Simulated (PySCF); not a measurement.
Choosing a molecule for a target property.

Each SMILES stands for a single optimised conformer of the isolated species, non-relativistic unless stated; the electronic structure was computed with PySCF and density fitting.

The conformers computed, where there is a choice (atom-mapped SMILES and torsion angles):
- `[CH2:1]=[CH:2][CH2:3][C:4](=[CH2:5])[CH3:6]`: C1–C2–C3–C4 119°, C2–C3–C4–C5 109°
- `[CH3:1][S:2][SiH2:3][C:4]1=[CH:5][CH2:6][C@@H:7]1[F:8]`: C1–S2–Si3–C4 57°, S2–Si3–C4–C5 69°
- `[CH3:1][n:2]1[n:3][c:4]([OH:5])[cH:6][cH:7][c:8]1=[O:9]`: H–O5–C4–N3 0°
- `[CH2:1]=[CH:2][CH2:3]/[CH:4]=[CH:5]\[CH3:6]`: C1–C2–C3–C4 -117°, C2–C3–C4–C5 -111°

Question: Wanted: HOMO–LUMO gap below 5 eV (B3LYP/def2-SVPD) and lowest triplet excitation (Tamm–Dancoff) below 4.2 eV (TDA B3LYP/def2-SVPD), at GFN2-xTB geometries. Which candidate meets both?
A. `Cn1nc(O)ccc1=O`
B. `C[Si]1(F)C[SiH2]C1`
C. `C=C(C)CC=C`
D. `CS[SiH2]C1=CC[C@@H]1F`

Answer: A. Computed values:
```csv
species,HOMO–LUMO gap,lowest triplet excitation (Tamm–Dancoff)
Cn1nc(O)ccc1=O,4.33 eV,2.60 eV
CS[SiH2]C1=CC[C@@H]1F,5.20 eV,3.93 eV
C=C(C)CC=C,6.71 eV,4.44 eV
C[Si]1(F)C[SiH2]C1,7.77 eV,6.49 eV
```

Question: Wanted: smallest rotational constant between 1.7 GHz and 2.3 GHz (GFN2-xTB) and HOMO energy below -6.45 eV (B3LYP/def2-SVPD), at GFN2-xTB geometries. Which candidate meets both?
A. `C[Si]1(F)C[SiH2]C1`
B. `c1(ccc(nn1C)O)=O`
C. `C=CCC(=C)C`
D. `C1CC=CCC=1`

Answer: C. Computed values:
```csv
species,smallest rotational constant,HOMO energy
c1(ccc(nn1C)O)=O,1.012 GHz,-6.39 eV
C[Si]1(F)C[SiH2]C1,1.476 GHz,-7.72 eV
C=CCC(=C)C,1.884 GHz,-7.00 eV
C1CC=CCC=1,2.628 GHz,-6.50 eV
```

Question: Wanted: dipole moment above 2 D (B3LYP/def2-SVPD) and lowest singlet excitation below 4 eV (TDDFT B3LYP/def2-SVPD), at GFN2-xTB geometries. Which candidate meets both?
A. `C=CCC(=C)C`
B. `F[C@@H]1C([SiH2]SC)=CC1`
C. `C[Si]1(F)C[SiH2]C1`
D. `CN1N=C(O)C=CC1=O`
E. `C1=CCC=CC1`

Answer: D. Computed values:
| species | dipole moment | lowest singlet excitation |
| --- | --- | --- |
| C1=CCC=CC1 | 0.00 D | 5.76 eV |
| C=CCC(=C)C | 0.28 D | 6.08 eV |
| C[Si]1(F)C[SiH2]C1 | 1.82 D | 6.73 eV |
| F[C@@H]1C([SiH2]SC)=CC1 | 2.19 D | 4.32 eV |
| CN1N=C(O)C=CC1=O | 3.01 D | 3.90 eV |

Question: Wanted: static isotropic polarisability between 70 au and 76 au (B3LYP/def2-SVPD) and electronic spatial extent ⟨r²⟩ about the centre of nuclear charge below 900 bohr² (B3LYP/def2-SVPD), at GFN2-xTB geometries. Which candidate meets both?
A. `C1=CCC=CC1`
B. `C(C(=C)C)C=C`
C. `Cn1nc(O)ccc1=O`
D. `C=CC/C=C\C`
E. `C[Si]1(F)C[SiH2]C1`
F. `CS[SiH2]C1=CC[C@@H]1F`

Answer: B. Computed values:
```
              species  static isotropic polarisability  electronic spatial extent ⟨r²⟩ about the centre of nuclear charge
           C1=CCC=CC1                          67.3 au                                                          513 bohr²
         C(C(=C)C)C=C                          74.9 au                                                          708 bohr²
           C=CC/C=C\C                          76.6 au                                                          839 bohr²
       Cn1nc(O)ccc1=O                          82.5 au                                                         1103 bohr²
   C[Si]1(F)C[SiH2]C1                          86.0 au                                                          950 bohr²
CS[SiH2]C1=CC[C@@H]1F                         106.1 au                                                         1553 bohr²
```

Timing: 6 timed runs behind this (TDDFT B3LYP/def2-SVPD; inputs of 14 to 17 atoms) took 21 s to 1.9 min of wall time each (median 45 s), on one thread of Arm Neoverse N1 or Intel Xeon at 2.5 GHz (where recorded). Some hosts were shared with other jobs, which can slow a run.
